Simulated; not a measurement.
`[SiH3][O][SnH3]` + `O[AsH2]` → `O[AsH][SiH3]` + `[OH][SnH3]` at 500 K and 1 bar (ligand exchange at the Si–O bond).

Isolated molecules relaxed with PBE0-D4/def2-TZVP; ΔE leaves out vibrations. CCSD(T)/CBS is the MP2 limit (def2-TZVPP, def2-QZVPP) plus CCSD(T) − MP2 in def2-TZVPP, frozen cores. def2 core potentials past Kr. For As, Sn outer-core shells are correlated without core-valence functions, which leaves a few kJ/mol of doubt a bond. Scalar relativity is left out up to krypton. One conformer a species, not always the lowest.

| species | CCSD(T)/CBS energy (Eh) | H − E (kJ/mol) | S (J/(mol·K)) |
| --- | --- | --- | --- |
| `[SiH3][O][SnH3]` | -581.91447 | 172.8 | 426.0 |
| `O[AsH2]` | -2311.97217 | 101.4 | 296.8 |
| `O[AsH][SiH3]` | -2602.26090 | 162.3 | 380.9 |
| `[OH][SnH3]` | -291.59405 | 117.0 | 327.9 |

H − E and S are ideal-gas, rigid-rotor, harmonic terms from PBE0-D4/def2-TZVP, for one conformer and one mirror image of each species. 1 Eh = 2625.50 kJ/mol, R = 8.31446 J/(mol·K).

Q: By hand: ΔE, ΔH, ΔS and ΔG.

A: ΔE = (-2602.26090) + (-291.59405) − (-581.91447) − (-2311.97217) = 0.03169 Eh = 83.2 kJ/mol. Δ(H − E) = 162.3 + 117.0 − 172.8 − 101.4 = 5.1, so ΔH = 88.3 kJ/mol. ΔS = 380.9 + 327.9 − 426.0 − 296.8 = -14.0 J/(mol·K). ΔG = 88.3 − 500 × (-14.0)/1000 = 95.3 kJ/mol.

Q: By hand: the equilibrium constant, and the temperature at which ΔG would vanish if ΔH and ΔS stayed fixed.

A: log₁₀ K = −ΔG/(RT ln 10) = -10.0. ΔH and −TΔS have one sign here, so there is no such temperature.

The number of gas molecules stays the same, so ΔS is small and ΔH decides. A doubt of 5 kJ/mol in ΔE shifts log₁₀ K by 0.5 here. Other conformers and mirror images would add mixing entropy, several J/(mol·K) or more a flexible species. Modes under 60 cm⁻¹, often nearly free rotors, make the harmonic entropy too high. These are equilibria of isolated gas molecules and say nothing of rates. Largest T1 diagnostic: 0.014 (customary marks: 0.02 for closed shells, 0.045 for open ones).

Wall times of runs on species here (5 to 9 atoms): PBE0-D4/def2-TZVPP single point (4 runs), 0.8 to 3.5 s each on 2 to 4 threads; MP2/def2-QZVPP single point (3 runs), 6.5 to 20 s each on 2 threads; PBE0-D4/def2-TZVP relaxation (4 runs), 5.5 to 27 s each on 2 to 4 threads; CCSD(T)/def2-TZVPP single point (4 runs), 9 to 77 s each on 2 to 4 threads; PBE0-D4/def2-TZVP vibrational analysis (4 runs), 21 s to 1.9 min each on 2 to 4 threads; CCSD(T)/def2-QZVPP single point, 1.9 min on 4 threads. The processor was Arm Neoverse V1 (where recorded). Some hosts were shared with other jobs. The program was a development build.
